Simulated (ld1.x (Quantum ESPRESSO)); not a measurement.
## PBE TM dataset for La, fully relativistic all-electron reference.

* Element: La
* Generator: ld1.x (Quantum ESPRESSO) 7.5
* Type: norm-conserving Troullier–Martins (Kleinman–Bylander form)
* Functional: PBE
* Relativity: fully relativistic
* Frozen core: [Kr] 4d10
* Valence charge: 11
* Reference configuration: 4f0 5s2 5p6 5d1 6s2 6p0
* Partial waves: 5s (bound): rc 2.10 bohr; 5d (bound): rc 2.35 bohr; 4f (bound, empty): rc 1.90 bohr; 5p (bound): rc 1.90 bohr
* Local potential: the p channel
* Core correction: none

Open shells are filled in proportion to 2j + 1 (rel_dist='average').

Occupied shells without a wave of their own: 6s. They enter only through the test configuration that unscreens the potential.

All-electron outer shells of the reference configuration (PBE, scalar-relativistic, ld1.x):

```csv
shell,level (eV),outermost node (bohr),outermost maximum (bohr)
4p,-200.00,0.34,0.63
4d,-103.85,0.32,0.68
5s,-38.92,0.77,1.41
5p,-22.40,0.83,1.58
4f,-4.35,–,0.75
6s,-3.68,1.86,3.84
5d,-3.09,0.95,2.21
6p,-1.35,2.21,4.93
```

Calculated quality:

| Quantity | Value |
| --- | --- |
| Configuration tests | 1 of 7 tests not solved or not reliable; not counted: 4f0 5s2 5p6 5d1 6s1 6p1 (solver errors, printed error -8.0 eV) |

A Bessel basis up to 400 Ry misses an occupied level by 0.75 Ry, so cutoffs and ghosts were not judged. The potential misses its own reference levels by up to 1.7 eV, so it is not fit for use.

Generation and tests took about 2.8 s on one core of a shared server CPU.
